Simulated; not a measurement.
Input:

```yaml
crystal:
  periodic: [false, false, false]
  atoms:
    - { symbol: Hf, position_ang: [0.0, 0.0, 0.0] }
    - { symbol: Cl, position_ang: [0.0, 0.0, 2.87] }
    - { symbol: F, position_ang: [1.8671, 0.0, -0.6593] }
    - { symbol: F, position_ang: [-0.9326, 1.6157, -0.6593] }
    - { symbol: Cl, position_ang: [-1.1869, -2.0563, -0.8392] }
    - { symbol: "N", position_ang: [0.934, -2.1912, 0.7915] }
    - { symbol: H, position_ang: [0.3981, -3.0893, 0.6183] }
    - { symbol: H, position_ang: [1.8642, -2.2185, 1.2989] }
    - { symbol: H, position_ang: [0.636, -1.4921, 2.0511] }
basis:
  gaussian: { orbitals: def2-SVP }
hamiltonian:
  xc: pbe0
  dispersion: d4
relax:
  f_tol: 0.15
  max_steps: 25
  restrain:
    - { distance: [0, 5], at: 2.21, k: 30.0 }
    - { distance: [8, 1], at: 1.37, k: 30.0 }
    - { distance: [0, 1], at: 3.72, k: 30.0 }
    - { distance: [8, 5], at: 2.26, k: 30.0 }
```

Run as:

```bash
$ dft run input.yaml --threads 4 --pin off --max-ram 5120MiB --backend cpu --events-out ev --progress --plain --runs-dir out
```

Hardware: 4 threads of Intel(R) Xeon(R) Platinum 8175M CPU @ 2.50GHz (Skylake/Cascade Lake) (shared host).

Task: Roughly how long does this run take, and how much memory?

Result: 76 s, with a peak of 0.37 GiB, for 18 ionic steps.
